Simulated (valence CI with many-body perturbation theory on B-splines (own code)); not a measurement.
Valence orbitals of Bh⁴⁴⁺

Level of theory: configuration interaction combined with many-body perturbation theory (CI+MBPT): three valence electrons over a frozen Dirac-Fock core [Kr] 4d10 4f14, radial functions for each j: 11 s, 11 p, 10 d, 8 f, 5 g, 2 h, with the one-electron correlation potential Σ1, the two-electron term Σ2, the three-electron term Σ3, Breit, model QED; selected CI, second order for the rest, scaled by the run's own slope (own B-spline code, finite nucleus).

The last digits are not significant, and no measured levels were compared; by estimate large intervals hold to a few tenths of a per cent, small ones and those within an open d or f shell to about a per cent. The list stops below the first excitations out of the core. The start configuration was taken from a lighter ion of the sequence.

These are the spectroscopic orbitals of the CI (the correlating ones are not listed), shaped by the core and the other valence electrons. h is the expectation value of the core's Dirac-Fock operator, without the valence repulsion; Σ1 is computed up to l = 3 at one energy for each symmetry, that of its lowest orbital but kept below the first core excitation, so for empty shells it is not the orbital's own correlation shift; Breit and QED include the response of the core.

```csv
Orbital,h (hartree),Σ1 (cm⁻¹),Breit (cm⁻¹),QED (cm⁻¹),⟨r⟩ (bohr)
5s1/2,-78.384,-28077,20434,15205,0.4614
6s1/2,-48.433,-9929,9455,7151,0.7455
7s1/2,-33.011,-4861,5098,3945,1.096
8s1/2,-23.963,-2805,3113,2421,1.511
9s1/2,-18.19,-1781,2043,1593,1.994
10s1/2,-14.28,-1207,1414,1105,2.542
5p1/2,-74.622,-28727,31014,2952,0.4657
6p1/2,-46.505,-10203,14444,1390,0.7588
7p1/2,-31.898,-5085,7828,782,1.115
8p1/2,-23.263,-2961,4832,485,1.538
9p1/2,-17.723,-1893,3194,321,2.028
10p1/2,-13.953,-1289,2222,224,2.584
5p3/2,-67.031,-20509,13281,3107,0.5214
6p3/2,-42.781,-8098,6508,1538,0.8268
7p3/2,-29.772,-4222,4371,885,1.197
8p3/2,-21.932,-2523,2744,557,1.633
9p3/2,-16.833,-1640,1837,373,2.136
10p3/2,-13.329,-1130,1290,263,2.706
5d3/2,-61.315,-18927,11127,-484,0.5312
6d3/2,-39.785,-7961,5651,-236,0.8501
7d3/2,-28.006,-4288,3303,-134,1.234
8d3/2,-20.805,-2614,2103,-84.2,1.684
9d3/2,-16.07,-1722,1422,-56.4,2.200
5d5/2,-59.97,-17303,7405,92.1,0.5447
6d5/2,-39.094,-7394,3737,55.9,0.8662
7d5/2,-27.6,-4005,2239,35.6,1.253
8d5/2,-20.545,-2449,1422,23.8,1.706
9d5/2,-15.894,-1617,960,16.6,2.225
5f5/2,-53.04,-15821,4025,-594,0.5523
6f5/2,-35.518,-7028,2186,-314,0.8915
7f5/2,-25.498,-3879,1306,-188,1.295
8f5/2,-19.201,-2401,847,-121,1.766
5f7/2,-52.663,-15087,2087,-333,0.5573
6f7/2,-35.315,-6675,1071,-174,0.8974
7f7/2,-25.375,-3677,634,-103,1.302
8f7/2,-19.12,-2274,404,-66.4,1.774
5g7/2,-46.166,,1090,-161,0.5474
6g7/2,-32.094,,580,-114,0.9027
7g7/2,-23.498,,326,-75.6,1.324
5g9/2,-46.105,,108,-85.4,0.5491
6g9/2,-32.044,,16.6,-64.5,0.9051
7g9/2,-23.463,,-4.1,-43.3,1.326
6h9/2,-30.792,,,,0.8528
6h11/2,-30.774,,,,0.8537
```

Among the shells of the start configuration 5s2 5p1, Σ1 is largest in size for 5p1/2, where it is 0.18 % of h.

Lowest root of each symmetry, sizes in configuration state functions:

```tsv
J	Parity	Roots	Reference	Variational	Second order	Change by selected CI (cm⁻¹)	Change by second order (cm⁻¹)
1/2	even	2	75	3639	7333	-2798	-1
3/2	even	3	123	6495	16597	-1638	-2
5/2	even	2	137	6437	21787	-2095	-4
1/2	odd	2	70	3581	7531	-2877	-1
3/2	odd	2	118	5136	14178	-2555	-2
```

A run of the calculation behind this took 88 s of wall time on one thread of Arm Neoverse V2. The host was shared with other jobs, which can slow a run.
